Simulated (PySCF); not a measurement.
Input for PySCF:
```python
from pyscf import gto, scf, mp

mol = gto.Mole()
mol.atom = '''
    N    -0.00145735   -0.00078979    0.34907080
    C    -0.00683148    1.40360564   -0.09889597
    C     1.21940542   -0.69518278   -0.09852509
    C    -1.21129590   -0.70773025   -0.10870151
    H    -0.00247043    1.44135056   -1.18709760
    H     0.87339726    1.92496286    0.27271406
    H    -0.89547623    1.91583180    0.26530846
    H     1.25459564   -0.71020410   -1.18671739
    H     1.22922597   -1.72074149    0.26595109
    H     2.10574056   -0.18427709    0.27308679
    H    -1.23721663   -0.72306702   -1.19714967
    H    -2.10593863   -0.20601809    0.25545409
    H    -1.21357974   -1.73335144    0.25572399
    H    -0.00574458   -0.00311317    1.37596602
'''
mol.basis = 'sto-3g'
mol.charge = 1
mol.verbose = 4
mol.build()

mf = scf.RHF(mol)
mf.kernel()

pt = mp.MP2(mf, frozen=4)
pt.kernel()
print('E(MP2) = %.10f' % pt.e_tot)
```

### Question
Estimate the SCF-reference HOMO energy that MP2/STO-3G in PySCF returns for this input.

### Answer
-19.87 eV

### Question
Estimate the MP2 correlation energy that MP2/STO-3G returns for this input.

### Answer
-0.2151 Eh

### Question
Give the SCF-reference Mulliken (on the basis functions themselves) charges in atom order at the level MP2/STO-3G.

### Answer
N1 -0.22, C2 -0.08, C3 -0.08, C4 -0.08, H5 0.13, H6 0.13, H7 0.13, H8 0.13, H9 0.13, H10 0.13, H11 0.13, H12 0.13, H13 0.13, H14 0.31

### Question
Predict the nuclear repulsion energy from MP2/STO-3G.

### Answer
147.8988 Eh
